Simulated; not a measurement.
The numbers below are computed, except where a source is named.
Q: Ionisation of the bohrium ion Bh3+, [Rn] 5f14 6d4, to Bh4+, [Rn] 5f14 6d3, under several functionals. Dirac Kohn-Sham, spin-unpolarised, spherical densities, finite nucleus; open shells are shared between the two j in proportion to 2j + 1; a radial shooting solver on a logarithmic mesh with Libxc functionals. The NIST Atomic Spectra Database gives 37.3 eV (semi-empirical). Rank these functionals by the error of their Delta-SCF ionisation energy: RPBE; BP86; exchange-only B88; LDA (Slater exchange, Perdew-Zunger correlation); SOGGA; PW91; XLYP; PBEsol.

A: From best to worst: LDA (Slater exchange, Perdew-Zunger correlation) 36.798 eV (-0.502); BP86 36.554 eV (-0.746); PW91 36.496 eV (-0.804); PBEsol 36.465 eV (-0.835); XLYP 36.381 eV (-0.919); SOGGA 36.340 eV (-0.960); RPBE 36.277 eV (-1.023); exchange-only B88 35.333 eV (-1.967). Spin polarisation and multiplet splitting are left out, so open shells lie too high by an amount that depends on their filling. Sharing an open shell by 2j + 1 raises it above the true ground level by a part of the spin-orbit splitting, which enters the differences from NIST.

Beside tabulated values, note that spin-unpolarised runs miss the spin-polarisation part of the exchange energy of open shells.

Cost: 16 timed runs behind this took 0.19 to 0.2 s of wall time each (median 0.19 s), on one thread (processor not recorded).
